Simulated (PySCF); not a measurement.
**Telling isomers of C7H9F apart by NMR**

Theoretical values (PySCF): geometry: GFN2-xTB, NMR shieldings at PBE0/pcSseg-1/GIAO. One conformer, gas phase, rapidly exchanging positions averaged, no relativistic terms.

Chemical shifts δ = σref − σ; 1H (σ = 31.72 ppm), 13C (σ = 186.93 ppm) vs TMS, all at this level. Splittings of carbon signals by F and P are missing where no couplings were computed. Where no couplings were computed, multiplicities follow the n + 1 count of equivalent neighbours, and m marks all less simple cases (inequivalent or close neighbours, rings, F or P nearby). Shifts are as computed. Against solution values, carbons near 30 ppm lie about +3 ppm off and those near 130 ppm about +5 ppm. Of 1211 compounds with measured shifts, 218 miss one by over three times the rms of a fit or turn the order of signals round; such compounds aren't used in these exercises.

(1) Tabulate the signals of `C=C/C=C\[C@H](F)C=C`, `C=C/C=C(/C=C)CF`, `CC1=C(F)[C@@H]2C[C@@H]2C1` and their relative energies.

(2) What is the quickest way to tell C=C/C=C(/C=C)CF from CC1=C(F)[C@@H]2C[C@@H]2C1?

(3) What is the quickest way to tell C=C/C=C\[C@H](F)C=C from CC1=C(F)[C@@H]2C[C@@H]2C1?

(4) What is the quickest way to tell C=C/C=C\[C@H](F)C=C from C=C/C=C(/C=C)CF?

Results:

(1) 
```tsv
SMILES	carbon types	δC	δH	E rel. (kcal/mol)
C=C/C=C\[C@H](F)C=C	5×CH 2×CH2	144.1, 140.7, 139.4, 135.5, 127.0, 118.4, 94.0	6.72 (m, 1H), 6.21 (m, 1H), 6.18 (m, 1H), 5.94 (m, 1H), 5.93 (m, 1H), 5.82 (m, 1H), 5.59 (m, 1H), 5.57 (m, 1H), 5.52 (m, 1H)	22.0
C=C/C=C(/C=C)CF	1×C 3×CH 3×CH2	146.4, 143.9, 142.4, 139.5, 129.7, 124.4, 79.1	7.14 (m, 1H), 6.56 (m, 1H), 6.35 (m, 1H), 5.94 (m, 1H), 5.76 (m, 1H), 5.69 (m, 1H), 5.66 (m, 1H), 5.52 (m, 2H)	17.9
CC1=C(F)[C@@H]2C[C@@H]2C1	2×C 2×CH 2×CH2 1×CH3	171.5, 114.5, 39.5, 24.7, 19.3, 14.9, 13.3	2.55 (m, 1H), 2.20 (m, 1H), 1.84 (m, 1H), 1.65 (s, 3H), 1.59 (m, 1H), 0.83 (m, 1H), 0.04 (m, 1H)	0.0
```

Energies are electronic energies at PBE0/pcSseg-1 on these geometries, without zero-point or thermal terms, each for the one conformer computed, which needn't be the lowest.

(2) Both give the same number of carbon signals, but DEPT or the intensities differ. The first has an alkene CH at 146.4 ppm, the second a three-membered-ring carbon (CH) at 24.7 ppm. Their most deshielded carbons lie at 146.4 and 171.5 ppm. In the proton spectra the most deshielded non-exchanging signals are 7.14 (m, 1H) and 2.55 (m, 1H).

(3) Both give the same number of carbon signals, but DEPT or the intensities differ. The first has an alkene CH at 144.1 ppm, the second a fully substituted alkene carbon (C) at 171.5 ppm. In the proton spectra the most deshielded non-exchanging signals are 6.72 (m, 1H) and 2.55 (m, 1H).

(4) Both give the same number of carbon signals, but DEPT or the intensities differ. The first has an allylic sp3 CH bonded to F at 94.0 ppm, the second a fully substituted alkene carbon (C) at 142.4 ppm. Their most deshielded carbons lie at 144.1 and 146.4 ppm. In the proton spectra the most deshielded non-exchanging signals are 6.72 (m, 1H) and 7.14 (m, 1H).

Run times: 3 timed runs behind this (PBE0/pcSseg-1 NMR shielding; inputs of 17 atoms) needed 22 to 27 s of wall time each, on one thread of Arm Neoverse V1 or Arm Neoverse V2. The hosts were shared with other jobs.
